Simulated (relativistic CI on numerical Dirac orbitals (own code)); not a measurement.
Calculated at this level of theory: Dirac-Coulomb-Breit CI, KLI orbitals optimised for each configuration, a model potential for QED, unscaled Slater integrals (own radial code, finite nucleus).

Configuration list (outside the closed core [Ne]): 3s²3p⁶3d⁹, 3s²3p⁵3d¹⁰, 3s3p⁶3d¹⁰, 3s²3p⁶3d⁸4s, 3s²3p⁶3d⁸4p, 3s²3p⁴3d¹⁰4s, 3s²3p⁶3d⁸4d, 3s²3p⁵3d⁹4s, 3s²3p⁶3d⁸4f, 3s²3p⁴3d¹⁰4p, 3s²3p⁶3d⁷4s², 3s²3p⁵3d⁹4p, 3s²3p⁴3d¹⁰4d, 3s3p⁵3d¹⁰4s, 3s²3p⁶3d⁷4s4p, 3s²3p⁵3d⁹4d, 3s²3p⁶3d⁷4s4d, 3s²3p⁶3d⁸5s, 3s3p⁵3d¹⁰4p, 3s²3p⁶3d⁷4p², 3s²3p⁵3d⁹4f, 3s²3p⁵3d⁸4s², 3s3p⁶3d⁹4s, 3s²3p⁶3d⁸5p, 3s3p⁵3d¹⁰4d, 3s²3p⁶3d⁷4p4d, 3s²3p⁶3d⁸5d, 3s²3p⁵3d⁸4s4p, 3s²3p⁶3d⁸5f, 3p⁶3d¹⁰4s, 3s²3p⁶3d⁸5g, 3s3p⁶3d⁹4p, 3s²3p⁶3d⁷4d², 3s²3p⁵3d⁸4s4d, 3s²3p⁵3d⁸4p², 3p⁶3d¹⁰4p. Levels of other configurations are missing.

At this charge energies of transitions that change n are usually good to better than 1 %, and those within a shell (Δn = 0) to a few per cent.

Outline of the computed level scheme of No LXXVI. Lowest level of each configuration: 3s²3p⁶3d⁹ ²D5/2 at 0.00 eV; 3s²3p⁵3d¹⁰ ²P°3/2 at 904.48 eV; 3s3p⁶3d¹⁰ ²S1/2 at 2931.37 eV; 3s²3p⁶3d⁸4s ⁴F9/2 at 3408.74 eV; 3s²3p⁶3d⁸4p ⁴D°7/2 at 3581.16 eV.

Some strong electric-dipole decays among the lowest 45 levels: 3s3p⁶3d¹⁰ ²S1/2 → 3s²3p⁵3d¹⁰ ²P°3/2 (8.8e+13 s⁻¹); 3s²3p⁵3d¹⁰ ²P°1/2 → 3s²3p⁶3d⁹ ²D3/2 (8.3e+13 s⁻¹); 3s²3p⁶3d⁸4p ²D°3/2 → 3s²3p⁶3d⁹ ²D3/2 (7.5e+13 s⁻¹); 3s²3p⁶3d⁸4p ²P°3/2 → 3s²3p⁶3d⁹ ²D5/2 (6.4e+13 s⁻¹); 3s²3p⁶3d⁸4p ²D°5/2 → 3s²3p⁶3d⁹ ²D5/2 (4.9e+13 s⁻¹); 3s²3p⁶3d⁸4p ²F°7/2 → 3s²3p⁶3d⁹ ²D5/2 (4.7e+13 s⁻¹); 3s²3p⁶3d⁸4p ²D°5/2 → 3s²3p⁶3d⁹ ²D5/2 (4.5e+13 s⁻¹); 3s²3p⁶3d⁸4p ⁴D°3/2 → 3s²3p⁶3d⁹ ²D5/2 (4.1e+13 s⁻¹).

LS names give the leading component of a level, which can be under half, so a name can repeat, a term be missing and a line seem to break the LS rules.

Cost: the run behind this took 5.3 s of wall time on one thread (processor not recorded).
